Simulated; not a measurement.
Exchange energies: the exact (Fock) value of the Kohn-Sham orbitals and density-functional approximations, as 100 (|E| - |E exact|)/|E exact|, negative where the magnitude is too small. Species: Zn2+ [Ar] 3d10; Ac21+ [Xe] 4f14; Sb [Kr] 4d10 5s2 5p3. Method: non-relativistic Kohn-Sham, exchange-only B88, spin-polarised, spherical densities, point nucleus; computed with a radial shooting solver on a logarithmic mesh with Libxc functionals. Every spin shell is full or empty, so the densities are truly spherical. Functionals are evaluated on that one density, not self-consistently.

| functional | Zn2+ | Ac21+ | Sb |
|---|---|---|---|
| exact (hartree) | -69.1175 | -391.434 | -163.713 |
| LDA | -5.75 | -3.78 | -4.82 |
| PBE | -0.17 | -0.36 | -0.43 |
| revPBE | +0.06 | -0.27 | -0.30 |
| RPBE | +0.15 | -0.23 | -0.24 |
| PW86 | +0.40 | -0.41 | -0.20 |
| SOGGA | -2.47 | -1.80 | -2.27 |
| B86b | +0.34 | -0.02 | -0.01 |
| revTPSS | -0.50 | -0.93 | -0.93 |

Cost: 3 timed runs behind this took 0.23 to 0.34 s of wall time each, on one thread (processor not recorded).
